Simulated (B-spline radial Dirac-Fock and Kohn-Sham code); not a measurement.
**At: input and output of one calculation**

ΔSCF core binding energies without Breit or QED terms, calculated with a B-spline atomic structure program.

Input (task.json):

```json
{"items": [{"Z": 85, "q": 0, "cfg": [[1, 0, 2], [2, 0, 2], [2, 1, 6], [3, 0, 2], [3, 1, 6], [3, 2, 10], [4, 0, 2], [4, 1, 6], [4, 2, 10], [4, 3, 14], [5, 0, 2], [5, 1, 6], [5, 2, 10], [6, 0, 2], [6, 1, 5]], "A": 210, "rrms": 5.5391, "do": "settings", "holes": ["K", "L3", "M5"],
  "settings": [{"rel": "dirac", "method": "hf", "nuc": "fermi", "radius_factor": 1.0, "rmax": 45.0, "h": 0.3, "order": 8, "points": 10, "c_factor": 0.9, "maxit": 60, "damp": 0.5, "ndamp": 3, "tol": 1e-08}]}]}
```

Command: `python xray2_run.py task.json out`

Ground-state iterations:

```
iter   energy (Ha)        error
   1   -23420.51937073  3.47e+00
   2   -23422.06611685  3.16e-01
   3   -23423.06194402  6.40e-02
   4   -23423.07054259  2.64e-02
   5   -23423.07134957  3.18e-03
   6   -23423.07142117  1.36e-03
   7   -23423.07143909  2.67e-04
   8   -23423.07144098  5.77e-05
   9   -23423.07144113  9.57e-06
  10   -23423.07144113  1.19e-06
  11   -23423.07144113  1.58e-07
```

The ground state converged in 11 iterations, with total energy -23423.07144 Ha, virial ratio 1.80280 and highest orbital energy -9.02 eV. ΔSCF binding energies: K (1s) 99641.1 eV, L3 (2p3/2) 14273.1 eV, M5 (3d5/2) 2771.8 eV.
